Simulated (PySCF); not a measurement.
PySCF input (TPSSh/def2-TZVPD):

```python
from pyscf import gto, scf, dft

mol = gto.M(
    atom='''
    Bi   -0.00000000   -0.00000000   -0.66894047
    B     0.00000000    0.00000000    1.37460998
    B     0.00000000    0.00000000    2.98974736
    O     0.00000000    0.00000000    4.21253402
    ''',
    basis='def2-tzvpd',
    ecp='def2-tzvp',
    charge=-1,
    spin=0,
    verbose=4,
)

mf = dft.RKS(mol, xc='tpssh').density_fit(auxbasis='def2-universal-jkfit')
mf.grids.level = 3
mf.conv_tol = 1e-9
mf.max_cycle = 100
mf.max_memory = 1500
mf.kernel()
if not mf.converged:
    mf = mf.newton()
    mf.kernel(mf.make_rdm1())
mf.analyze()
```

Output:

```
ECP def2-tzvp not found for  O
ECP def2-tzvp not found for  B
PySCF version 2.14.0

[INPUT] verbose = 4
[INPUT] num. atoms = 4
[INPUT] num. electrons = 42
[INPUT] charge = -1
[INPUT] spin (= nelec alpha-beta = 2S) = 0
[INPUT] symmetry False subgroup None
[INPUT] Mole.unit = angstrom
[INPUT] Symbol           X                Y                Z      unit          X                Y                Z       unit  Magmom
[INPUT]  1 Bi     0.000000000000   0.000000000000  -0.668940470000 AA    0.000000000000   0.000000000000  -1.264114281938 Bohr   0.0
[INPUT]  2 B      0.000000000000   0.000000000000   1.374609980000 AA    0.000000000000   0.000000000000   2.597636390294 Bohr   0.0
[INPUT]  3 B      0.000000000000   0.000000000000   2.989747360000 AA    0.000000000000   0.000000000000   5.649803692041 Bohr   0.0
[INPUT]  4 O      0.000000000000   0.000000000000   4.212534020000 AA    0.000000000000   0.000000000000   7.960535588213 Bohr   0.0

nuclear repulsion = 99.318998372805
number of shells = 58
number of NR pGTOs = 256
number of NR cGTOs = 170
basis = def2-tzvpd
ecp = def2-tzvp

******** <class 'pyscf.df.df_jk.DFRKS'> ********
method = DFRKS
initial guess = minao
damping factor = 0
level_shift factor = 0
DIIS = <class 'pyscf.scf.diis.CDIIS'>
diis_start_cycle = 1
diis_space = 8
diis_damp = 0
SCF conv_tol = 1e-09
SCF conv_tol_grad = None
SCF max_cycles = 100
direct_scf = False
XC library pyscf.dft.libxc version 7.1.2
    S. Lehtola, C. Steigemann, M. J. T. Oliveira, and M. A. L. Marques,  SoftwareX 7, 1–5 (2018)
XC functionals = tpssh
    V. N. Staroverov, G. E. Scuseria, J. Tao, and J. P. Perdew,  J. Chem. Phys. 119, 12129 (2003)
radial grids:
    Treutler-Ahlrichs [JCP 102, 346 (1995); DOI:10.1063/1.469408] (M4) radial grids

becke partition: Becke, JCP 88, 2547 (1988); DOI:10.1063/1.454033
pruning grids: <function nwchem_prune>
grids dens level: 3
symmetrized grids: False
atomic radii adjust function: <function treutler_atomic_radii_adjust>
small_rho_cutoff = 0
Set gradient conv threshold to 3.16228e-05
Initial guess from minao.
tot grids = 65624
******** <class 'pyscf.df.df.DF'> ********
auxbasis = def2-universal-jkfit
init E= -305.24483083995
  HOMO = -0.620808459621616  LUMO = -0.48237592619704  gap/eV = 3.76694
cycle= 1 E= -337.651493528646  delta_E= -32.4  |g|= 2.83  |ddm|= 63.7
  HOMO = 0.133127873704109  LUMO = 0.147649211682985  gap/eV = 0.39515
cycle= 2 E= -286.328757690835  delta_E= 51.3  |g|= 11.9  |ddm|= 1.54e+03
[...]
cycle= 14 E= -339.637822763253  delta_E= -6e-11  |g|= 8.07e-06  |ddm|= 0.00012
  HOMO = -0.0270003902184281  LUMO = 0.0814308731270359  gap/eV = 2.95056
Extra cycle  E= -339.63782276276  delta_E= 4.93e-10  |g|= 3.64e-05  |ddm|= 5.97e-05
converged SCF energy = -339.63782276276
**** SCF Summaries ****
Total Energy =                        -339.637822762759583
Nuclear Repulsion Energy =              99.318998372804955
One-electron Energy =                 -748.447844340631036
Two-electron Energy =                  309.491023205066483
Two-electron Coulomb Energy =          343.458907036098651
DFT Exchange-Correlation Energy =      -33.967883831032154
HOMO-LUMO gap [eV] =                     2.950564963529698
**** MO energy ****
MO #1   energy= -18.8798469203384  occ= 2
MO #2   energy= -6.53624709233213  occ= 2
MO #3   energy= -6.53374221361956  occ= 2
MO #4   energy= -5.69576385680859  occ= 2
MO #5   energy= -3.44189977447874  occ= 2
MO #6   energy= -3.44189977447874  occ= 2
MO #7   energy= -3.43823650838561  occ= 2
MO #8   energy= -0.82144091116641  occ= 2
MO #9   energy= -0.818038983070116 occ= 2
MO #10  energy= -0.818038165961695 occ= 2
MO #11  energy= -0.815606328848538 occ= 2
MO #12  energy= -0.815606328848521 occ= 2
MO #13  energy= -0.787818721242761 occ= 2
MO #14  energy= -0.388024805283418 occ= 2
MO #15  energy= -0.287111154034779 occ= 2
MO #16  energy= -0.222587955452074 occ= 2
MO #17  energy= -0.172903995121205 occ= 2
MO #18  energy= -0.172903995121203 occ= 2
MO #19  energy= -0.0920101354914848 occ= 2
MO #20  energy= -0.0270003902184401 occ= 2
MO #21  energy= -0.0270003902184281 occ= 2
MO #22  energy= 0.0814308731270359 occ= 0
MO #23  energy= 0.0814308731270534 occ= 0
MO #24  energy= 0.118006114535713  occ= 0
MO #25  energy= 0.128190050803315  occ= 0
MO #26  energy= 0.155155455966199  occ= 0
MO #27  energy= 0.182014114871847  occ= 0
MO #28  energy= 0.182014114871861  occ= 0
MO #29  energy= 0.195702444568417  occ= 0
MO #30  energy= 0.204306280528532  occ= 0
MO #31  energy= 0.204306282501116  occ= 0
MO #32  energy= 0.21173061911647   occ= 0
MO #33  energy= 0.211730619116612  occ= 0
MO #34  energy= 0.232927607167623  occ= 0
MO #35  energy= 0.240865376656888  occ= 0
MO #36  energy= 0.240865376657124  occ= 0
MO #37  energy= 0.246632059005428  occ= 0
MO #38  energy= 0.254640387020274  occ= 0
MO #39  energy= 0.269178315801736  occ= 0
MO #40  energy= 0.26917886805156   occ= 0
MO #41  energy= 0.284003862959237  occ= 0
MO #42  energy= 0.284003862959241  occ= 0
MO #43  energy= 0.310543409921742  occ= 0
MO #44  energy= 0.341056915721059  occ= 0
MO #45  energy= 0.341057691377736  occ= 0
MO #46  energy= 0.3592041685547    occ= 0
MO #47  energy= 0.369443879372915  occ= 0
MO #48  energy= 0.369443879373677  occ= 0
MO #49  energy= 0.38505308330811   occ= 0
MO #50  energy= 0.398482426698218  occ= 0
MO #51  energy= 0.398482426698654  occ= 0
MO #52  energy= 0.42164188873562   occ= 0
MO #53  energy= 0.439668884396356  occ= 0
MO #54  energy= 0.439668884396897  occ= 0
MO #55  energy= 0.456791585879896  occ= 0
MO #56  energy= 0.489324997696523  occ= 0
MO #57  energy= 0.489325283080216  occ= 0
MO #58  energy= 0.50413639289598   occ= 0
MO #59  energy= 0.554788647194155  occ= 0
MO #60  energy= 0.554788647194413  occ= 0
MO #61  energy= 0.592853262448744  occ= 0
MO #62  energy= 0.604718637348683  occ= 0
MO #63  energy= 0.604718810346178  occ= 0
MO #64  energy= 0.605881221284799  occ= 0
MO #65  energy= 0.654927792629064  occ= 0
MO #66  energy= 0.654927792633426  occ= 0
MO #67  energy= 0.674549882395497  occ= 0
MO #68  energy= 0.674549882397064  occ= 0
MO #69  energy= 0.687274233133053  occ= 0
MO #70  energy= 0.687274691313171  occ= 0
MO #71  energy= 0.704194311902043  occ= 0
MO #72  energy= 0.71147153183816   occ= 0
MO #73  energy= 0.773485376207741  occ= 0
MO #74  energy= 0.773485419490583  occ= 0
MO #75  energy= 0.780245451859025  occ= 0
MO #76  energy= 0.780245451859252  occ= 0
MO #77  energy= 0.847976619821797  occ= 0
MO #78  energy= 0.847976619821813  occ= 0
MO #79  energy= 0.866939117584377  occ= 0
MO #80  energy= 0.87637240231386   occ= 0
MO #81  energy= 0.940937704882195  occ= 0
MO #82  energy= 0.962061500546163  occ= 0
MO #83  energy= 0.962061599320584  occ= 0
MO #84  energy= 0.975027496325662  occ= 0
MO #85  energy= 0.975027496326356  occ= 0
MO #86  energy= 1.03643004685945   occ= 0
MO #87  energy= 1.03643004685946   occ= 0
MO #88  energy= 1.11185320530607   occ= 0
MO #89  energy= 1.1118532053062    occ= 0
MO #90  energy= 1.14407045692233   occ= 0
MO #91  energy= 1.18503831755822   occ= 0
MO #92  energy= 1.22318518815532   occ= 0
MO #93  energy= 1.25193875887536   occ= 0
MO #94  energy= 1.25193875887545   occ= 0
MO #95  energy= 1.28343612280913   occ= 0
MO #96  energy= 1.35488574867018   occ= 0
MO #97  energy= 1.35488574867023   occ= 0
MO #98  energy= 1.40158529790515   occ= 0
MO #99  energy= 1.40158529790656   occ= 0
MO #100 energy= 1.41504693119687   occ= 0
MO #101 energy= 1.41816950947292   occ= 0
MO #102 energy= 1.4181705203257    occ= 0
MO #103 energy= 1.45270834722945   occ= 0
MO #104 energy= 1.57782881308013   occ= 0
MO #105 energy= 1.63857922866503   occ= 0
MO #106 energy= 1.63857922866525   occ= 0
MO #107 energy= 1.76132398400686   occ= 0
[...]
```

It need not be the lowest isomer of its formula.
